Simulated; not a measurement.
Species: Bh-. Configuration: [Rn] 5f14 6d6 7s2. Calculated with a radial shooting solver on a logarithmic mesh with Libxc functionals: scalar-relativistic Kohn-Sham, LDA (Slater exchange, Perdew-Wang correlation), spin-unpolarised, spherical densities, point nucleus; hard spherical wall at 20 bohr.

Normalised radial functions P(r) = r R(r), r in bohr:

r	5d	7s	7d
0.003015	0.0011	0.0532	0.0000
0.00499	0.0041	0.0491	0.0002
0.008327	0.0148	0.0256	0.0006
0.01378	0.0496	-0.0217	0.0019
0.023	0.1513	-0.0713	0.0058
0.03807	0.3686	-0.0512	0.0141
0.06353	0.6090	0.0696	0.0231
0.1052	0.3387	0.0717	0.0123
0.1755	-0.6520	-0.1349	-0.0253
0.2905	-0.4690	0.0466	-0.0141
0.4847	1.2234	0.1315	0.0462
0.8023	1.1236	-0.3003	-0.0048
1.328	0.2236	0.0892	-0.0937
2.216	0.0082	0.6293	-0.0899
3.668	0.0000	0.4817	-0.0323
6.121	0.0000	0.1535	0.0531
10.13	0.0000	0.0210	0.2449
16.91	0.0000	0.0008	0.2884

5d: eigenvalue -198.37 eV, 2 radial nodes at r = 0.127, 0.336 bohr, <r> = 0.649 bohr, 90 % of the charge inside 0.938 bohr. 7s: eigenvalue -1.577 eV, 6 radial nodes at r = 0.0112, 0.0486, 0.126, 0.273, 0.560, 1.25 bohr, <r> = 3.08 bohr, 90 % of the charge inside 4.66 bohr. 7d (empty): eigenvalue 2.625 eV, 4 radial nodes at r = 0.126, 0.325, 0.784, 4.61 bohr, <r> = 13.4 bohr, 90 % of the charge inside 16.9 bohr.

Time and hardware: the run behind this took 0.33 s (wall time) on one thread (processor not recorded).
